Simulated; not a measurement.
Species: ZrH4, charge -1, multiplicity 2. 
Structure (B3LYP-D3(BJ)/def2-TZVP minimum search):
SMILES: [ZrH4-]
```xyz
5

Zr     0.0000     0.0000     0.0000
H      0.9319     1.1945     1.2131
H      0.9552    -1.1829    -1.2063
H     -0.9467     1.2040    -1.1922
H     -0.9405    -1.2155     1.1853
```
Charge -1, spin multiplicity 2.

Wanted: vertical ionisation energy (to the singlet state of charge +0; each state is the SCF solution reached for its spin; the molecule has degenerate orbitals, so one determinant may break the symmetry), in eV. Frozen core in correlated methods unless marked; unrestricted references for open shells; no spin-orbit coupling. The frozen core is the preceding noble-gas configuration, with the filled d and f shells of earlier blocks. In def2 rows, elements after Kr have scalar-relativistic effective core potentials. Rows without aug- sets lack part of the diffuse shells that anions need, so they hang on the basis. Basis-set limits of correlation are two-point, X^-3; Hartree-Fock from the larger set. [CCSD(T)-MP2]/basis is that difference in the basis named.

```
level                                                          program  vertical ionisation energy (eV)
-------------------------------------------------------------  -------  -------------------------------
SVWN5/def2-TZVPD                                               unnamed                       (withheld)
BHLYP/def2-TZVPD                                               unnamed                             1.11
wB97M-V/def2-TZVPD                                             unnamed                             1.16
MP2/def2-TZVPPD                                                unnamed                             0.96
SCS-MP2/def2-TZVPPD                                            unnamed                       (withheld)
CCSD/def2-QZVPPD                                               unnamed                             1.01
CCSD/CBS(def2-TZVPPD,def2-QZVPPD)                              unnamed                       (withheld)
RI-MP2/CBS(def2-TZVPPD,def2-QZVPPD)+[CCSD(T)-MP2]/def2-QZVPPD  unnamed                             1.05
CCSD(T)/CBS(def2-TZVPPD,def2-QZVPPD)                           unnamed                             1.05
```

Question: Some entries are withheld; supply them.

Answer: 
- SVWN5/def2-TZVPD, vertical ionisation energy (eV): 1.09
- SCS-MP2/def2-TZVPPD, vertical ionisation energy (eV): 0.86
- CCSD/CBS(def2-TZVPPD,def2-QZVPPD), vertical ionisation energy (eV): 1.03
